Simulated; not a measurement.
Someone proposes this structure and relaxes it. [Cu(NH3)4]2+ (intended: bonds 4 Cu–N, 12 H–N), torsions set: N2-Cu1-N6-H7 = -60 deg, N2-Cu1-N14-H15 = 180 deg.

```xyz
17

Cu     0.0150     0.0173    -0.0200
N     -1.2323     1.6606    -0.0002
H     -0.7441     2.5522    -0.0922
H     -1.7561     1.7102     0.8755
H     -1.9107     1.6275    -0.7637
N     -1.6406    -1.2229     0.0018
H     -2.2383    -1.0972     0.8187
H     -1.3687    -2.2065    -0.0037
H     -2.2350    -1.0670    -0.8120
N      1.2095    -1.6705     0.0174
H      1.0889    -2.2267    -0.8303
H      0.9825    -2.2693     0.8124
H      2.2065    -1.4684     0.0928
N      1.6761     1.2418    -0.0207
H      2.5545     0.7245    -0.0299
H      1.7226     1.8494     0.7986
H      1.6702     1.8445    -0.8443
```
Charge +2, spin multiplicity 2.

Task: Describe the outcome of relaxing it with PBE0-D3(BJ)/def2-TZVP, unrestricted.

Result: After 24 energy evaluations the energy has fallen by 1.93 kcal/mol and the intended bonds are there. The end point (D2d): minimum. The set torsions now read -80, -160°.

Final geometry:
```xyz
17

Cu    -0.0003    -0.0001    -0.0001
N     -1.1929     1.6422     0.2644
H     -0.7166     2.4062     0.7422
H     -2.0180     1.4475     0.8302
H     -1.5414     2.0346    -0.6101
N     -1.6226    -1.2217    -0.2557
H     -2.0648    -1.4964     0.6213
H     -1.3934    -2.0908    -0.7363
H     -2.3585    -0.7936    -0.8161
N      1.2038    -1.5858     0.4750
H      1.5316    -2.1038    -0.3401
H      0.7424    -2.2704     1.0727
H      2.0420    -1.3093     0.9848
N      1.6115     1.1651    -0.4837
H      2.3296     0.6563    -0.9979
H      2.0810     1.5644     0.3290
H      1.3667     1.9550    -1.0795
```

At the end point <S²> = 0.75. The multiplicity was held at 2, as expected for d⁹ Cu(II) with its one unpaired electron; other spin states were not compared. Bonds are judged by distance (1.2 times the sum of covalent radii, 1.32 for bridging hydrogen, 1.5 where pieces are held stiffly; atoms across a flat four-ring of two O, N, S or halogen bridges, and doubly bridged s-block atoms, are not joined).
